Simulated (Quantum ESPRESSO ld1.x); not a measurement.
Input (ld1.x (Quantum ESPRESSO 7.5)):

```
 &input
    zed=95.0,
    iswitch=1,
    rel=2,
    dft='PZ',
    config='[Hg] 5f3 6p4',
    rel_dist='energy',
    verbosity='high',
    lsmall=.true.,
    prefix='ld1',
    max_out_wfc=37,
    file_charge='ld1.rho',
 /
```

Command: `OMP_NUM_THREADS=1 ld1.x < ld1.in > ld1.out`

Standard output:

```
     Program LD1 v.7.5 starts

     --------------------------- All-electron run ----------------------------

     dirac relativistic calculation

     atomic number is 95.00
     dft =PZ   lsd =0 sic =0 latt =0  beta=0.20 tr2=1.0E-14
     Exchange-correlation= PZ
                           (   1   1   0   0   0   0   0)
     mesh =2145 r(mesh) =  99.29777 a.u. xmin = -8.00 dx = 0.00800
     1 Ry =  13.60569312 eV, c = 137.03599908

     n l j   nl                  e(Ry)          e(Ha)          e(eV)
     Spin orbit split results
     1 0 0.5 1S 1( 2.00)   -9213.909822543   -4606.954911272-125361.6295085
     2 0 0.5 2S 1( 2.00)   -1748.956955831    -874.478477916 -23795.7716264
     2 1 0.5 2P 1( 2.00)   -1688.310260804    -844.155130402 -22970.6313049
     2 1 1.5 2P 1( 4.00)   -1357.993842859    -678.996921430 -18476.4474889
     3 0 0.5 3S 1( 2.00)    -452.396754168    -226.198377084  -6155.1714070
     3 1 0.5 3P 1( 2.00)    -424.876042421    -212.438021210  -5780.7330485
     3 1 1.5 3P 1( 4.00)    -348.122630931    -174.061315466  -4736.4496856
     4 0 0.5 4S 1( 2.00)    -123.662894896     -61.831447448  -1682.5193987
     4 1 0.5 4P 1( 2.00)    -111.169907230     -55.584953615  -1512.5436423
     4 1 1.5 4P 1( 4.00)     -90.800489051     -45.400244526  -1235.4035894
     3 2 1.5 3D 1( 4.00)    -305.159061661    -152.579530830  -4151.9005467
     3 2 2.5 3D 1( 6.00)    -289.878633138    -144.939316569  -3943.9997254
     5 0 0.5 5S 1( 2.00)     -34.359351043     -17.179675522   -467.4827862
     5 1 0.5 5P 1( 2.00)     -29.368020953     -14.684010476   -399.5722807
     5 1 1.5 5P 1( 4.00)     -24.268237972     -12.134118986   -330.1861985
     4 2 1.5 4D 1( 4.00)     -71.099281128     -35.549640564   -967.3550003
     4 2 2.5 4D 1( 6.00)     -67.395335126     -33.697667563   -916.9602476
     6 0 0.5 6S 1( 2.00)     -11.320163701      -5.660081851   -154.0186734
     5 2 1.5 5D 1( 4.00)     -16.941525916      -8.470762958   -230.5012026
     5 2 2.5 5D 1( 6.00)     -16.163963775      -8.081981887   -219.9219308
     4 3 2.5 4F 1( 6.00)     -41.446773932     -20.723386966   -563.9120871
     4 3 3.5 4F 1( 8.00)     -40.453627062     -20.226813531   -550.3996355
     5 3 2.5 5F 1( 3.00)      -8.108879028      -4.054439514   -110.3269196
     5 3 3.5 5F 1( 0.00)      -7.984974704      -3.992487352   -108.6411154
     6 1 0.5 6P 1( 2.00)      -9.656491659      -4.828245830   -131.3832622
     6 1 1.5 6P 1( 2.00)      -8.518077211      -4.259038605   -115.8943445
     Averaged results
     1 0     1S 1( 2.00)   -9213.909822543   -4606.954911272-125361.6295085
     2 0     2S 1( 2.00)   -1748.956955831    -874.478477916 -23795.7716264
     2 1     2P 1( 6.00)   -1468.099315508    -734.049657754 -19974.5087609
     3 0     3S 1( 2.00)    -452.396754168    -226.198377084  -6155.1714070
     3 1     3P 1( 6.00)    -373.707101428    -186.853550714  -5084.5441399
     4 0     4S 1( 2.00)    -123.662894896     -61.831447448  -1682.5193987
     4 1     4P 1( 6.00)     -97.590295111     -48.795147555  -1327.7836071
     3 2     3D 1(10.00)    -295.990804547    -147.995402273  -4027.1600539
     5 0     5S 1( 2.00)     -34.359351043     -17.179675522   -467.4827862
     5 1     5P 1( 6.00)     -25.968165632     -12.984082816   -353.3148926
     4 2     4D 1(10.00)     -68.876913526     -34.438456763   -937.1181487
     6 0     6S 1( 2.00)     -11.320163701      -5.660081851   -154.0186734
     5 2     5D 1(10.00)     -16.474988631      -8.237494316   -224.1536395
     4 3     4F 1(14.00)     -40.879261435     -20.439630717   -556.1906862
     5 3     5F 1( 3.00)      -8.038076557      -4.019038278   -109.3636029
     6 1     6P 1( 4.00)      -8.897548693      -4.448774347   -121.0573171

     final scf error:  8.2E-15 reached in  29 iterations

     Etot =  -60982.122775 Ry,  -30491.061387 Ha, -829704.048460 eV

     Ekin =   76268.886793 Ry,   38134.443397 Ha, 1037691.068544 eV
     Encl = -158168.640305 Ry,  -79084.320152 Ha,-2151993.981668 eV
     Eh   =   21895.392362 Ry,   10947.696181 Ha,  297901.989281 eV
     Exc  =    -977.761625 Ry,    -488.880813 Ha,  -13303.124617 eV

     normalization and overlap integrals

     s(1S/1S) =  1.000000  <r> =   0.0130  <r2> =    0.0002  r(max) =   0.0076
     LC norm =  0.86234021 + SC norm =  0.13765979 =  1.00000000
     s(1S/2S) = -0.000000
     s(1S/3S) = -0.000000
     s(1S/4S) =  0.000000
     s(1S/5S) =  0.000000
     s(1S/6S) =  0.000000
     s(2S/2S) =  1.000000  <r> =   0.0537  <r2> =    0.0035  r(max) =   0.0459
     LC norm =  0.96736101 + SC norm =  0.03263899 =  1.00000000
     s(2S/3S) = -0.000000
     s(2S/4S) = -0.000000
     s(2S/5S) =  0.000000
     s(2S/6S) =  0.000000
     s(2P/2P) =  1.000000  <r> =   0.0433  <r2> =    0.0024  r(max) =   0.0333
     LC norm =  0.96723612 + SC norm =  0.03276388 =  1.00000000
     s(2P/3P) =  0.000000
     s(2P/4P) =  0.000000
     s(2P/5P) =  0.000000
     s(2P/6P) =  0.000000
     s(2P/2P) =  1.000000  <r> =   0.0540  <r2> =    0.0036  r(max) =   0.0420
     LC norm =  0.97268980 + SC norm =  0.02731020 =  1.00000000
     s(2P/3P) =  0.000000
     s(2P/4P) =  0.000000
     s(2P/5P) =  0.000000
     s(2P/6P) =  0.000000
     s(3S/3S) =  1.000000  <r> =   0.1402  <r2> =    0.0227  r(max) =   0.1308
     LC norm =  0.98875069 + SC norm =  0.01124931 =  1.00000000
     s(3S/4S) =  0.000000
     s(3S/5S) =  0.000000
     s(3S/6S) =  0.000000
     s(3P/3P) =  1.000000  <r> =   0.1314  <r2> =    0.0203  r(max) =   0.1208
     LC norm =  0.98879520 + SC norm =  0.01120480 =  1.00000000
     s(3P/4P) =  0.000000
     s(3P/5P) =  0.000000
     s(3P/6P) =  0.000000
     s(3P/3P) =  1.000000  <r> =   0.1506  <r2> =    0.0264  r(max) =   0.1395
     LC norm =  0.99040634 + SC norm =  0.00959366 =  1.00000000
     s(3P/4P) =  0.000000
     s(3P/5P) =  0.000000
     s(3P/6P) =  0.000000
     s(4S/4S) =  1.000000  <r> =   0.3037  <r2> =    0.1043  r(max) =   0.2912
     LC norm =  0.99586096 + SC norm =  0.00413904 =  1.00000000
     s(4S/5S) =  0.000000
     s(4S/6S) =  0.000000
     s(4P/4P) =  1.000000  <r> =   0.3015  <r2> =    0.1036  r(max) =   0.2865
     LC norm =  0.99596374 + SC norm =  0.00403626 =  1.00000000
     s(4P/5P) =  0.000000
     s(4P/6P) =  0.000000
     s(4P/4P) =  1.000000  <r> =   0.3390  <r2> =    0.1305  r(max) =   0.3205
     LC norm =  0.99658980 + SC norm =  0.00341020 =  1.00000000
     s(4P/5P) =  0.000000
     s(4P/6P) =  0.000000
     s(3D/3D) =  1.000000  <r> =   0.1296  <r2> =    0.0197  r(max) =   0.1071
     LC norm =  0.99050702 + SC norm =  0.00949298 =  1.00000000
     s(3D/4D) =  0.000000
     s(3D/5D) =  0.000000
     s(3D/3D) =  1.000000  <r> =   0.1351  <r2> =    0.0213  r(max) =   0.1115
     LC norm =  0.99090041 + SC norm =  0.00909959 =  1.00000000
     s(3D/4D) =  0.000000
     s(3D/5D) = -0.000000
     s(5S/5S) =  1.000000  <r> =   0.6242  <r2> =    0.4357  r(max) =   0.5982
     LC norm =  0.99861081 + SC norm =  0.00138919 =  1.00000000
     s(5S/6S) =  0.000000
     s(5P/5P) =  1.000000  <r> =   0.6461  <r2> =    0.4688  r(max) =   0.6127
     LC norm =  0.99870833 + SC norm =  0.00129167 =  1.00000000
     s(5P/6P) =  0.000000
     s(5P/5P) =  1.000000  <r> =   0.7239  <r2> =    0.5877  r(max) =   0.6853
     LC norm =  0.99892706 + SC norm =  0.00107294 =  1.00000000
     s(5P/6P) =  0.000000
     s(4D/4D) =  1.000000  <r> =   0.3342  <r2> =    0.1287  r(max) =   0.3079
     LC norm =  0.99679805 + SC norm =  0.00320195 =  1.00000000
     s(4D/5D) =  0.000000
     s(4D/4D) =  1.000000  <r> =   0.3452  <r2> =    0.1371  r(max) =   0.3179
     LC norm =  0.99694602 + SC norm =  0.00305398 =  1.00000000
     s(4D/5D) = -0.000000
     s(6S/6S) =  1.000000  <r> =   1.2859  <r2> =    1.8345  r(max) =   1.2191
     LC norm =  0.99959677 + SC norm =  0.00040323 =  1.00000000
     s(5D/5D) =  1.000000  <r> =   0.7954  <r2> =    0.7165  r(max) =   0.7306
     LC norm =  0.99911914 + SC norm =  0.00088086 =  1.00000000
     s(5D/5D) =  1.000000  <r> =   0.8210  <r2> =    0.7629  r(max) =   0.7544
     LC norm =  0.99916588 + SC norm =  0.00083412 =  1.00000000
     s(4F/4F) =  1.000000  <r> =   0.3311  <r2> =    0.1280  r(max) =   0.2688
     LC norm =  0.99728460 + SC norm =  0.00271540 =  1.00000000
     s(4F/5F) =  0.000000
     s(4F/4F) =  1.000000  <r> =   0.3364  <r2> =    0.1320  r(max) =   0.2731
     LC norm =  0.99734501 + SC norm =  0.00265499 =  1.00000000
     s(4F/5F) = -0.000000
     s(5F/5F) =  1.000000  <r> =   1.0606  <r2> =    1.3027  r(max) =   0.8995
     LC norm =  0.99950011 + SC norm =  0.00049989 =  1.00000000
     s(5F/5F) =  1.000000  <r> =   1.0769  <r2> =    1.3425  r(max) =   0.9140
     LC norm =  0.99951403 + SC norm =  0.00048597 =  1.00000000
     s(6P/6P) =  1.000000  <r> =   1.3829  <r2> =    2.1253  r(max) =   1.2997
     LC norm =  0.99964873 + SC norm =  0.00035127 =  1.00000000
     s(6P/6P) =  1.000000  <r> =   1.5356  <r2> =    2.6162  r(max) =   1.4537
     LC norm =  0.99970605 + SC norm =  0.00029395 =  1.00000000

     LC charge = 86.18834804 + SC charge =  0.81165196 = 87.00000000

     ------------------------ End of All-electron run ------------------------
```

Run on one thread of a shared host, so times are rough (Intel(R) Xeon(R) Processor @ 2.60GHz): 0.77 s of CPU time, 1 s wall, 29 iterations on 2145 mesh points.
